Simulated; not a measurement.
Reactions of C₃H₇Al, SMILES `C=[C](C)[AlH2]`.

Isolated molecules relaxed with PBE0-D4/def2-TZVP; ΔE leaves out vibrations. CBS: MP2 limit from def2 TZ/QZ plus the TZ coupled-cluster correction, frozen cores. This one scheme is used for every species. For Ge outer-core shells are correlated without core-valence functions, which leaves a few kJ/mol of doubt a bond. Scalar relativity is left out up to krypton. Each species was taken in one conformer, which may not be the lowest.

(1) Order these by ΔE at CCSD(T)/CBS, lowest first. (Best estimate.)
A. `C=[C](C)[AlH2]` + `[CH3][GeH]([SH])[Cl]` → `C[S][GeH]([CH3])[Cl]` + `C=[CH][AlH2]`
B. `C=[C](C)[AlH2]` + `CC(O)O[SiH3]` → `CC(O)[O][AlH2]` + `C=C(C)[SiH3]`
C. `C=[C](C)[AlH2]` + CH₃OH → `C=C(C)OC` + `[AlH3]`
D. `C=[C](C)[AlH2]` → `C/C=[CH]/[AlH2]`

Largest T1 diagnostic: 0.012, for `CC(O)[O][AlH2]`.

## Answers

(1) B (-0.57 eV), D (-0.11 eV), A (+0.23 eV), C (+0.38 eV).

Wall-clock times of runs on species here: PBE0-D4/def2-TZVP vibrational analysis (10 runs), 6 s to 3.6 min each. They ran on 2 to 4 threads of various AMD EPYC, Arm Neoverse and Intel Xeon processors (where recorded), plus one NVIDIA H100 GPU for 2 of the runs. Some shared hosts and GPUs; development build.
